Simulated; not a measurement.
A made-up structure of C3H2Se, closed shell:

```csv
atom,x (Å),y (Å),z (Å)
C1,0.4229,1.4428,-0.9220
C2,0.1444,0.3446,-0.1856
C3,-0.1544,-0.9234,0.6829
Se4,-1.7263,-2.0967,0.4533
H5,0.6523,2.4090,-1.5824
H6,0.6610,-1.1762,1.5539
```

It is relaxed with PBE-D4/def2-SVP and then PBE0-D4/def2-TZVP. Atoms count as bonded within 1.22 times the sum of their covalent radii (H–H: 0.88 Å). The end point is not checked to be a true minimum.

(1) Does its bonding change? (Judge from chemistry; the calculation decides.)

Answers

(1) The calculation gives: No: no bond forms or breaks.

Where it ends: The first stage lowers the energy by 1.79 eV in 5 steps. It ends as C₃H₂Se ([CH][C][CH][Se]):
```tsv
atom	x (Å)	y (Å)	z (Å)
C1	0.3778	1.2881	-0.8229
C2	0.1290	0.3075	-0.1654
C3	-0.1377	-0.8246	0.6100
Se4	-1.5415	-1.8713	0.4039
H5	0.5818	2.1506	-1.4131
H6	0.5905	-1.0502	1.3876
```

Labels in which every atom is bracketed show which atoms are joined, not bond orders.

For scale, one of the runs: PBE0-D4/def2-TZVP relaxation, 153 basis functions, launched by `dft run in.yaml --threads 2 --pin off --events-out ev --progress --plain --max-ram 4352MiB`. Hardware: 2 CPU threads of an Arm Neoverse V1, shared host. Wall time about 23 s.
